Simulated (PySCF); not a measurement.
PySCF input file for prop-2-enylcyclopropane (C₆H₁₀), SMILES C=CCC1CC1, B3LYP/def2-TZVP. Geometry optimised at B3LYP-D3(BJ)/def2-SVP. One conformer was computed; it need not be the lowest.

```python
import numpy as np
from pyscf import gto, scf, dft, lo
from pyscf.data import radii
from pyscf.prop.polarizability import rks as pol

mol = gto.M(
    atom='''
    C     2.24321244    0.16602026    0.83430480
    C     1.40114599   -0.38149837   -0.04633051
    C     0.50344257    0.38615879   -0.97484141
    C    -0.98652000    0.30213075   -0.65312476
    C    -1.49343402    0.40795142    0.76004593
    C    -1.61511274   -0.89688003    0.01092024
    H     2.33885445    1.25283345    0.93115209
    H     2.87173157   -0.44702306    1.48615025
    H     1.34150307   -1.47501327   -0.10821838
    H     0.80406559    1.44819971   -0.97801834
    H     0.65501858    0.01207393   -2.00424788
    H    -1.60707366    0.79068752   -1.41278237
    H    -2.39900084    0.99161591    0.94742653
    H    -0.74714882    0.45853714    1.55848666
    H    -0.96946006   -1.72171337    0.32378713
    H    -2.60489514   -1.21349500   -0.32958164
    ''',
    basis='def2-TZVP',
    charge=0,
    spin=0,
    max_memory=1600,
    verbose=4,
)
mf = dft.RKS(mol, xc='b3lyp').density_fit(auxbasis='def2-universal-jkfit')
mf.grids.level = 3
mf.conv_tol = 1e-10
mf.max_cycle = 100
mf.kernel()
mf.analyze()

dm = mf.make_rdm1()
dma, dmb = (dm[0], dm[1]) if dm.ndim == 3 else (dm / 2, dm / 2)
S, Zs, sl = mol.intor('int1e_ovlp'), mol.atom_charges(), mol.aoslice_by_atom()[:, 2:]
def atom_sum(d, blocks=sl):
    return np.array([d[p0:p1].sum() for p0, p1 in blocks])
pop = {'Mulliken': (atom_sum(np.diag(dma @ S)), atom_sum(np.diag(dmb @ S)))}
for name, c in (('lowdin', lo.orth_ao(mol, 'lowdin', pre_orth_ao=None)), ('meta_lowdin', lo.orth_ao(mol, 'meta_lowdin'))):
    c = S @ c
    pop[name] = (atom_sum(np.diag(c.T @ dma @ c)), atom_sum(np.diag(c.T @ dmb @ c)))
orbo = mf.mo_coeff[:, mf.mo_occ > 0]
c = S @ lo.vec_lowdin(lo.iao.iao(mol, orbo), S)
ref = lo.iao.reference_mol(mol).aoslice_by_atom()[:, 2:]
pop['IAO'] = (atom_sum(np.diag(c.T @ dma @ c), ref), atom_sum(np.diag(c.T @ dmb @ c), ref))
for name, (a, b) in pop.items():
    print(name, 'charges', (Zs - a - b).round(4), 'spin', (a - b).round(4))
PS, RS = (dma + dmb) @ S, (dma - dmb) @ S
mayer = np.array([[(PS[a:b, c:d] * PS[c:d, a:b].T + RS[a:b, c:d] * RS[c:d, a:b].T).sum() for c, d in sl] for a, b in sl])
c = S @ lo.orth_ao(mol, 'lowdin', pre_orth_ao=None)
wa, wb = c.T @ dma @ c, c.T @ dmb @ c
wiberg = np.array([[2 * (wa[a:b, e:f]**2 + wb[a:b, e:f]**2).sum() for e, f in sl] for a, b in sl])
for i in range(mol.natm):
    for j in range(i):
        if max(mayer[i, j], wiberg[i, j]) > 0.1:
            print(f'bond order {mol.atom_symbol(j)}{j + 1}-{mol.atom_symbol(i)}{i + 1}: Mayer {mayer[i, j]:.3f}, Wiberg (Lowdin) {wiberg[i, j]:.3f}')
# multipoles about the centre of nuclear charge
Zn = np.array([gto.charge(mol.atom_pure_symbol(i)) for i in range(mol.natm)])
O = Zn @ mol.atom_coords() / Zn.sum()
R = mol.atom_coords() - O
with mol.with_common_orig(O):
    r, rr = mol.intor('int1e_r'), mol.intor('int1e_rr').reshape(3, 3, mol.nao, mol.nao)
dip = (Zs @ R - np.einsum('xij,ij->x', r, dma + dmb)) * 2.541746473
q2 = np.einsum('a,ax,ay->xy', Zs, R, R) - np.einsum('xyij,ij->xy', rr, dma + dmb)
quad = (1.5 * q2 - 0.5 * np.trace(q2) * np.eye(3)) * 1.3450342
print('dipole / D', dip.round(4), 'traceless quadrupole (Buckingham) / D A', quad.round(4))
# charges fitted to the electrostatic potential on shells of 1.4 to 2.0 van der Waals radii
rv = radii.VDW[Zn]
leb = dft.LebedevGrid.MakeAngularGrid(50)[:, :3]
pts = np.vstack([p for s in (1.4, 1.6, 1.8, 2.0) for i in range(mol.natm) for p in [mol.atom_coord(i) + s * rv[i] * leb]
                 for p in [p[(np.linalg.norm(p[:, None] - mol.atom_coords(), axis=2) >= s * rv - 1e-6).all(1)]]])
A = 1 / np.linalg.norm(pts[:, None] - mol.atom_coords(), axis=2)
V = A @ Zs - np.hstack([np.einsum('gij,ij->g', mol.intor('int1e_grids', grids=p), dma + dmb) for p in np.array_split(pts, 40)])
n = mol.natm
esp = np.linalg.solve(np.block([[A.T @ A, np.ones((n, 1))], [np.ones((1, n)), np.zeros((1, 1))]]), np.r_[A.T @ V, mol.charge])[:n]
print('ESP charges', esp.round(4))
p = pol.Polarizability(mf)
p.max_cycle_cphf = 60
try:
    alpha = p.polarizability()
except RuntimeError as err:
    print('polarisability failed:', err)
```

Program output:

```
[...]
MO #235 energy= 4.83125576098621   occ= 0
MO #236 energy= 4.84186776190031   occ= 0
MO #237 energy= 4.86707719241445   occ= 0
MO #238 energy= 4.98327702038096   occ= 0
MO #239 energy= 5.02727543391344   occ= 0
MO #240 energy= 5.11839127704887   occ= 0
MO #241 energy= 22.1082694832297   occ= 0
MO #242 energy= 22.3438371314233   occ= 0
MO #243 energy= 22.3881731603885   occ= 0
MO #244 energy= 22.4356727238238   occ= 0
MO #245 energy= 22.5261869252361   occ= 0
MO #246 energy= 22.6577624411079   occ= 0
 ** Mulliken pop on meta-lowdin orthogonal AOs  **
 ** Mulliken pop  **
pop of  0 C 1s            1.99989
pop of  0 C 2s            1.02336
pop of  0 C 3s            0.00364
pop of  0 C 4s            0.00042
pop of  0 C 5s            0.00006
pop of  0 C 2px           1.05703
pop of  0 C 2py           1.09920
pop of  0 C 2pz           1.05479
pop of  0 C 3px           0.00465
pop of  0 C 3py           0.00424
pop of  0 C 3pz           0.00491
pop of  0 C 4px           0.00102
pop of  0 C 4py           0.00026
pop of  0 C 4pz           0.00098
pop of  0 C 3dxy          0.00086
pop of  0 C 3dyz          0.00096
pop of  0 C 3dz^2         0.00072
pop of  0 C 3dxz          0.00219
pop of  0 C 3dx2-y2       0.00125
pop of  0 C 4dxy          0.00016
pop of  0 C 4dyz          0.00017
pop of  0 C 4dz^2         0.00014
pop of  0 C 4dxz          0.00011
pop of  0 C 4dx2-y2       0.00021
pop of  0 C 4f-3          0.00050
pop of  0 C 4f-2          0.00075
pop of  0 C 4f-1          0.00033
pop of  0 C 4f+0          0.00017
pop of  0 C 4f+1          0.00035
pop of  0 C 4f+2          0.00023
pop of  0 C 4f+3          0.00011
pop of  1 C 1s            1.99989
pop of  1 C 2s            0.99289
pop of  1 C 3s            0.00348
pop of  1 C 4s            0.00029
pop of  1 C 5s            0.00008
pop of  1 C 2px           1.00020
pop of  1 C 2py           1.07533
pop of  1 C 2pz           0.99629
pop of  1 C 3px           0.00398
pop of  1 C 3py           0.00350
pop of  1 C 3pz           0.00419
pop of  1 C 4px           0.00073
pop of  1 C 4py           0.00046
pop of  1 C 4pz           0.00070
pop of  1 C 3dxy          0.00085
pop of  1 C 3dyz          0.00087
pop of  1 C 3dz^2         0.00108
pop of  1 C 3dxz          0.00170
pop of  1 C 3dx2-y2       0.00104
pop of  1 C 4dxy          0.00019
pop of  1 C 4dyz          0.00016
pop of  1 C 4dz^2         0.00020
pop of  1 C 4dxz          0.00023
pop of  1 C 4dx2-y2       0.00041
pop of  1 C 4f-3          0.00052
pop of  1 C 4f-2          0.00066
pop of  1 C 4f-1          0.00034
pop of  1 C 4f+0          0.00015
pop of  1 C 4f+1          0.00038
pop of  1 C 4f+2          0.00028
pop of  1 C 4f+3          0.00006
pop of  2 C 1s            1.99989
pop of  2 C 2s            1.00129
pop of  2 C 3s            0.00235
pop of  2 C 4s            0.00048
pop of  2 C 5s            0.00002
pop of  2 C 2px           1.00650
pop of  2 C 2py           1.08678
pop of  2 C 2pz           1.07296
pop of  2 C 3px           0.00294
pop of  2 C 3py           0.00272
pop of  2 C 3pz           0.00274
pop of  2 C 4px           0.00040
pop of  2 C 4py           0.00032
pop of  2 C 4pz           0.00047
pop of  2 C 3dxy          0.00077
pop of  2 C 3dyz          0.00100
pop of  2 C 3dz^2         0.00118
pop of  2 C 3dxz          0.00083
pop of  2 C 3dx2-y2       0.00117
pop of  2 C 4dxy          0.00023
pop of  2 C 4dyz          0.00010
pop of  2 C 4dz^2         0.00027
pop of  2 C 4dxz          0.00029
pop of  2 C 4dx2-y2       0.00036
pop of  2 C 4f-3          0.00027
pop of  2 C 4f-2          0.00008
pop of  2 C 4f-1          0.00065
pop of  2 C 4f+0          0.00036
pop of  2 C 4f+1          0.00017
pop of  2 C 4f+2          0.00013
pop of  2 C 4f+3          0.00051
pop of  3 C 1s            1.99989
pop of  3 C 2s            0.96511
pop of  3 C 3s            0.00254
pop of  3 C 4s            0.00042
pop of  3 C 5s            0.00006
pop of  3 C 2px           1.00311
pop of  3 C 2py           1.08295
pop of  3 C 2pz           1.01176
pop of  3 C 3px           0.00279
pop of  3 C 3py           0.00248
pop of  3 C 3pz           0.00309
pop of  3 C 4px           0.00032
pop of  3 C 4py           0.00042
pop of  3 C 4pz           0.00032
pop of  3 C 3dxy          0.00074
pop of  3 C 3dyz          0.00163
pop of  3 C 3dz^2         0.00142
pop of  3 C 3dxz          0.00131
pop of  3 C 3dx2-y2       0.00115
pop of  3 C 4dxy          0.00031
pop of  3 C 4dyz          0.00019
pop of  3 C 4dz^2         0.00027
pop of  3 C 4dxz          0.00045
pop of  3 C 4dx2-y2       0.00025
pop of  3 C 4f-3          0.00015
pop of  3 C 4f-2          0.00049
pop of  3 C 4f-1          0.00035
pop of  3 C 4f+0          0.00013
pop of  3 C 4f+1          0.00062
pop of  3 C 4f+2          0.00019
pop of  3 C 4f+3          0.00039
pop of  4 C 1s            1.99988
pop of  4 C 2s            0.99198
pop of  4 C 3s            0.00256
pop of  4 C 4s            0.00075
pop of  4 C 5s            0.00007
pop of  4 C 2px           1.12711
pop of  4 C 2py           1.07620
pop of  4 C 2pz           1.01829
pop of  4 C 3px           0.00252
pop of  4 C 3py           0.00274
pop of  4 C 3pz           0.00401
pop of  4 C 4px           0.00041
pop of  4 C 4py           0.00051
pop of  4 C 4pz           0.00033
pop of  4 C 3dxy          0.00078
pop of  4 C 3dyz          0.00224
pop of  4 C 3dz^2         0.00151
pop of  4 C 3dxz          0.00119
pop of  4 C 3dx2-y2       0.00128
pop of  4 C 4dxy          0.00025
pop of  4 C 4dyz          0.00010
pop of  4 C 4dz^2         0.00033
pop of  4 C 4dxz          0.00043
pop of  4 C 4dx2-y2       0.00019
pop of  4 C 4f-3          0.00047
pop of  4 C 4f-2          0.00018
pop of  4 C 4f-1          0.00032
pop of  4 C 4f+0          0.00011
pop of  4 C 4f+1          0.00073
pop of  4 C 4f+2          0.00043
pop of  4 C 4f+3          0.00012
pop of  5 C 1s            1.99988
pop of  5 C 2s            0.99078
pop of  5 C 3s            0.00260
pop of  5 C 4s            0.00072
pop of  5 C 5s            0.00007
pop of  5 C 2px           1.11576
pop of  5 C 2py           0.97538
pop of  5 C 2pz           1.13153
pop of  5 C 3px           0.00250
pop of  5 C 3py           0.00461
pop of  5 C 3pz           0.00209
pop of  5 C 4px           0.00036
pop of  5 C 4py           0.00024
pop of  5 C 4pz           0.00062
pop of  5 C 3dxy          0.00148
pop of  5 C 3dyz          0.00089
pop of  5 C 3dz^2         0.00131
pop of  5 C 3dxz          0.00092
pop of  5 C 3dx2-y2       0.00241
pop of  5 C 4dxy          0.00044
pop of  5 C 4dyz          0.00033
pop of  5 C 4dz^2         0.00008
pop of  5 C 4dxz          0.00013
pop of  5 C 4dx2-y2       0.00032
pop of  5 C 4f-3          0.00048
pop of  5 C 4f-2          0.00037
pop of  5 C 4f-1          0.00030
pop of  5 C 4f+0          0.00019
pop of  5 C 4f+1          0.00015
pop of  5 C 4f+2          0.00020
pop of  5 C 4f+3          0.00067
pop of  6 H 1s            0.88129
pop of  6 H 2s            0.00458
pop of  6 H 3s            0.00255
pop of  6 H 2px           0.00014
pop of  6 H 2py           0.00077
pop of  6 H 2pz           0.00013
pop of  7 H 1s            0.87490
pop of  7 H 2s            0.00491
pop of  7 H 3s            0.00259
pop of  7 H 2px           0.00038
pop of  7 H 2py           0.00027
pop of  7 H 2pz           0.00039
pop of  8 H 1s            0.88606
pop of  8 H 2s            0.00448
pop of  8 H 3s            0.00258
pop of  8 H 2px           0.00016
pop of  8 H 2py           0.00077
pop of  8 H 2pz           0.00015
pop of  9 H 1s            0.88930
pop of  9 H 2s            0.00384
pop of  9 H 3s            0.00246
pop of  9 H 2px           0.00012
pop of  9 H 2py           0.00067
pop of  9 H 2pz           0.00003
pop of  10 H 1s           0.88365
pop of  10 H 2s           0.00396
pop of  10 H 3s           0.00246
pop of  10 H 2px          0.00011
pop of  10 H 2py          0.00011
pop of  10 H 2pz          0.00065
pop of  11 H 1s           0.88643
pop of  11 H 2s           0.00419
pop of  11 H 3s           0.00251
pop of  11 H 2px          0.00034
pop of  11 H 2py          0.00029
pop of  11 H 2pz          0.00044
pop of  12 H 1s           0.87987
pop of  12 H 2s           0.00425
pop of  12 H 3s           0.00248
pop of  12 H 2px          0.00049
pop of  12 H 2py          0.00032
pop of  12 H 2pz          0.00019
pop of  13 H 1s           0.87581
pop of  13 H 2s           0.00421
pop of  13 H 3s           0.00261
pop of  13 H 2px          0.00039
pop of  13 H 2py          0.00017
pop of  13 H 2pz          0.00050
pop of  14 H 1s           0.88174
pop of  14 H 2s           0.00395
pop of  14 H 3s           0.00245
pop of  14 H 2px          0.00029
pop of  14 H 2py          0.00052
pop of  14 H 2pz          0.00023
pop of  15 H 1s           0.87897
pop of  15 H 2s           0.00427
pop of  15 H 3s           0.00249
pop of  15 H 2px          0.00056
pop of  15 H 2py          0.00022
pop of  15 H 2pz          0.00021
 [note: PySCF takes these on meta-Lowdin orbitals]
 ** Mulliken atomic charges  **
charge of    0C =     -0.26367
charge of    1C =     -0.09112
charge of    2C =     -0.18825
charge of    3C =     -0.08527
charge of    4C =     -0.23801
charge of    5C =     -0.23780
charge of    6H =      0.11053
charge of    7H =      0.11656
charge of    8H =      0.10578
charge of    9H =      0.10358
charge of   10H =      0.10905
charge of   11H =      0.10580
charge of   12H =      0.11241
charge of   13H =      0.11630
charge of   14H =      0.11082
charge of   15H =      0.11328
Dipole moment(X, Y, Z, Debye): -0.16859,  0.06001, -0.27107
Mulliken charges [-0.2591 -0.1343 -0.1038 -0.0786 -0.2039 -0.2289  0.1054  0.1117  0.1045
  0.0863  0.0931  0.0866  0.1023  0.1143  0.1016  0.1025] spin [0. 0. 0. 0. 0. 0. 0. 0. 0. 0. 0. 0. 0. 0. 0. 0.]
lowdin charges [-0.2172 -0.1956 -0.2319 -0.2267 -0.2244 -0.2265  0.1209  0.1208  0.1387
  0.1437  0.1448  0.1433  0.1251  0.1322  0.1269  0.1257] spin [0. 0. 0. 0. 0. 0. 0. 0. 0. 0. 0. 0. 0. 0. 0. 0.]
meta_lowdin charges [-0.2637 -0.0911 -0.1882 -0.0853 -0.238  -0.2378  0.1105  0.1166  0.1058
  0.1036  0.109   0.1058  0.1124  0.1163  0.1108  0.1133] spin [0. 0. 0. 0. 0. 0. 0. 0. 0. 0. 0. 0. 0. 0. 0. 0.]
IAO charges [-0.3176 -0.1218 -0.2485 -0.1201 -0.2926 -0.2919  0.1386  0.1456  0.1348
  0.1326  0.1384  0.1354  0.1414  0.1448  0.1384  0.1424] spin [0. 0. 0. 0. 0. 0. 0. 0. 0. 0. 0. 0. 0. 0. 0. 0.]
bond order C1-C2: Mayer 1.936, Wiberg (Lowdin) 2.176
bond order C1-C3: Mayer 0.022, Wiberg (Lowdin) 0.227
bond order C2-C3: Mayer 0.976, Wiberg (Lowdin) 1.222
bond order C2-C4: Mayer 0.012, Wiberg (Lowdin) 0.136
bond order C3-C4: Mayer 0.963, Wiberg (Lowdin) 1.176
bond order C3-C5: Mayer 0.012, Wiberg (Lowdin) 0.121
bond order C4-C5: Mayer 0.936, Wiberg (Lowdin) 1.228
bond order C3-C6: Mayer 0.001, Wiberg (Lowdin) 0.118
bond order C4-C6: Mayer 0.945, Wiberg (Lowdin) 1.226
bond order C5-C6: Mayer 0.953, Wiberg (Lowdin) 1.273
bond order C1-H7: Mayer 0.959, Wiberg (Lowdin) 0.891
bond order C2-H7: Mayer 0.004, Wiberg (Lowdin) 0.114
bond order C1-H8: Mayer 0.964, Wiberg (Lowdin) 0.896
bond order C2-H8: Mayer 0.003, Wiberg (Lowdin) 0.118
bond order C1-H9: Mayer 0.005, Wiberg (Lowdin) 0.113
bond order C2-H9: Mayer 0.953, Wiberg (Lowdin) 0.828
bond order C3-H10: Mayer 0.963, Wiberg (Lowdin) 0.832
bond order C3-H11: Mayer 0.956, Wiberg (Lowdin) 0.829
bond order C4-H12: Mayer 0.967, Wiberg (Lowdin) 0.816
bond order C5-H13: Mayer 0.968, Wiberg (Lowdin) 0.878
bond order C5-H14: Mayer 0.961, Wiberg (Lowdin) 0.867
bond order C6-H15: Mayer 0.967, Wiberg (Lowdin) 0.871
bond order C6-H16: Mayer 0.968, Wiberg (Lowdin) 0.878
dipole / D [-0.1686  0.06   -0.2711] traceless quadrupole (Buckingham) / D A [[-0.6022 -0.8305  2.7896]
 [-0.8305  1.2789 -0.1287]
 [ 2.7896 -0.1287 -0.6767]]
ESP charges [-0.5744  0.1049 -0.3545  0.1    -0.3233 -0.3626  0.2188  0.1952  0.1015
  0.1313  0.113   0.0732  0.1309  0.1561  0.1446  0.1451]
Isotropic polarizability 70.5539794698
Polarizability anisotropy 12.7124660395
```

The calculation finished and met its thresholds. Polarizabilities are in bohr³. The anisotropy that PySCF prints here uses only the diagonal elements of the tensor in the input axes (xx 78.89, yy 65.08, zz 67.69). It leaves out the off-diagonal ones (xy 3.75, xz 7.47, yz 2.01), so the true, rotation-invariant anisotropy is considerably larger.

Cost: about 100 core-seconds (a rough figure).
